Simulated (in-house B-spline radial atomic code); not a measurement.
Successive ionisation energies of francium; each step leads to the configuration of the next row (after the last: [Ar] 3d8). Dirac energy differences include first-order Breit, QED and recoil terms. NIST's values go from ground level to ground level; the uncertainty of those that are theory runs from under 0.1 % in few-electron ions to several per cent in heavy many-electron ones. Computed with a radial B-spline atomic code at the basis-set limit: Dirac-Hartree-Fock, average of the configuration, finite nuclei.

```tsv
ion	configuration	ionisation energy (eV)	tabulated value (eV)	tabulated kind	computed minus tabulated (eV)	highest orbital	largest mean radius (bohr)
Fr44+	[Kr] 4d7	2333.6	2317	tabulated theory	17	4d5/2	0.34721
Fr45+	[Kr] 4d6	?	?	tabulated theory	?	?	?
Fr46+	[Kr] 4d5	?	?	tabulated theory	?	?	?
Fr47+	[Kr] 4d4	2537.3	2564	tabulated theory	-27	4d5/2	0.34242
Fr48+	[Kr] 4d3	2606.5	2631	tabulated theory	-24	4d5/2	0.34084
Fr49+	[Kr] 4d2	2676.3	2706	tabulated theory	-30	4d5/2	0.33928
Fr50+	[Kr] 4d1	2746.7	2774	tabulated theory	-27	4d5/2	0.33773
Fr51+	[Ar] 3d10 4s2 4p6	3123.6	3049	tabulated theory	75	4p3/2	0.33619
Fr52+	[Ar] 3d10 4s2 4p5	3193.7	3115	tabulated theory	79	4p3/2	0.33445
Fr53+	[Ar] 3d10 4s2 4p4	3264.2	3190	tabulated theory	74	4p3/2	0.33291
Fr54+	[Ar] 3d10 4s2 4p3	3335.2	3257	tabulated theory	78	4p3/2	0.33139
Fr55+	[Ar] 3d10 4s2 4p2	3406.6	3556	tabulated theory	-149	4p3/2	0.32989
Fr56+	[Ar] 3d10 4s2 4p1	3478.5	3635	tabulated theory	-156	4p3/2	0.3284
Fr57+	[Ar] 3d10 4s2	?	?	tabulated theory	?	?	?
Fr58+	[Ar] 3d10 4s1	3906.0	3907	semi-empirical	-1	4s1/2	0.30911
Fr59+	[Ar] 3d10	6423.4	6365	tabulated theory	58	3d5/2	0.16274
Fr60+	[Ar] 3d9	6583.7	6516	tabulated theory	68	3d5/2	0.16195
```

Q: Fill in the row of Fr45+.

A: ionisation energy (eV): 2400.9; tabulated value (eV): 2384; computed minus tabulated (eV): 17; highest orbital: 4d5/2; largest mean radius (bohr): 0.3456.

Q: Fill in the row of Fr46+.

A: ionisation energy (eV): 2468.8; tabulated value (eV): 2450; computed minus tabulated (eV): 19; highest orbital: 4d5/2; largest mean radius (bohr): 0.344.

Q: Fill in the row of Fr57+.

A: ionisation energy (eV): 3827.9; tabulated value (eV): 3828; computed minus tabulated (eV): 0; highest orbital: 4s1/2; largest mean radius (bohr): 0.31046.

Q: Where is the largest jump?

A: From Fr58+ to Fr59+, by a factor of 1.64 (3906 to 6423.4 eV); the highest orbital goes from 4s1/2 to 3d5/2.

Where a p, d or f electron is removed, the computed value is a mean over both j, so it misses the tabulated one by a part of the spin-orbit splitting; averaging over terms and missing correlation add to the gap, relatively most at low charge.

Timing: 18 timed runs behind this needed 0.35 to 1.1 s of wall time each (median 0.64 s), on one thread (processor not recorded).
